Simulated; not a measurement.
`CB[SiH](C)Cl` + H₂Se → `C[SiH](Cl)[SeH]` + `BC` at 500 K and 1 bar (cleavage of the Si–B bond).

Isolated molecules relaxed with PBE0-D4/def2-TZVP; ΔE leaves out vibrations. CCSD(T)/CBS adds triple-zeta CCSD(T) − MP2 to the extrapolated MP2 energy (def2 sets, frozen cores). This one scheme is used for every species. For Se outer-core shells are correlated without core-valence functions, which leaves a few kJ/mol of doubt a bond. Scalar relativity is left out up to krypton. Each species was taken in one conformer, which may not be the lowest.

```tsv
species	CCSD(T)/CBS energy (Eh)	H − E (kJ/mol)	S (J/(mol·K))
`CB[SiH](C)Cl`	-854.62010	307.2	458.9
H₂Se	-2401.89790	53.1	237.8
`C[SiH](Cl)[SeH]`	-3190.71776	191.4	416.3
`BC`	-65.83255	172.2	281.8
```

H − E and S are ideal-gas, rigid-rotor, harmonic terms from PBE0-D4/def2-TZVP, for one conformer and one mirror image of each species. 1 Eh = 2625.50 kJ/mol, R = 8.31446 J/(mol·K).

By hand: ΔE, ΔH, ΔS and ΔG.

ΔE = (-3190.71776) + (-65.83255) − (-854.62010) − (-2401.89790) = -0.03231 Eh = -84.8 kJ/mol. Δ(H − E) = 191.4 + 172.2 − 307.2 − 53.1 = 3.3, so ΔH = -81.5 kJ/mol. ΔS = 416.3 + 281.8 − 458.9 − 237.8 = 1.4 J/(mol·K). ΔG = -81.5 − 500 × (1.4)/1000 = -82.2 kJ/mol.

By hand: the equilibrium constant, and the temperature at which ΔG would vanish if ΔH and ΔS stayed fixed.

log₁₀ K = −ΔG/(RT ln 10) = 8.6. ΔH and −TΔS have one sign here, so there is no such temperature. One of them is within its doubt of zero, so this could turn.

The number of gas molecules stays the same, so ΔS is small and ΔH decides. A doubt of 5 kJ/mol in ΔE shifts log₁₀ K by 0.5 here. Other conformers and mirror images would add mixing entropy, several J/(mol·K) or more a flexible species. Modes under 60 cm⁻¹, often nearly free rotors, make the harmonic entropy too high. These are equilibria of isolated gas molecules and say nothing of rates. Largest T1 diagnostic: 0.010 (customary marks: 0.02 for closed shells, 0.045 for open ones).

Wall-clock times of runs on species here (3 to 13 atoms): PBE0-D4/def2-TZVP relaxation (4 runs), 3.7 to 53 s each; PBE0-D4/def2-TZVP vibrational analysis (4 runs), 4.5 to 85 s each. They ran on 2 to 4 threads of various AMD EPYC and Intel Xeon processors (where recorded). Some hosts were shared, so the times are rough. The program was a development build.
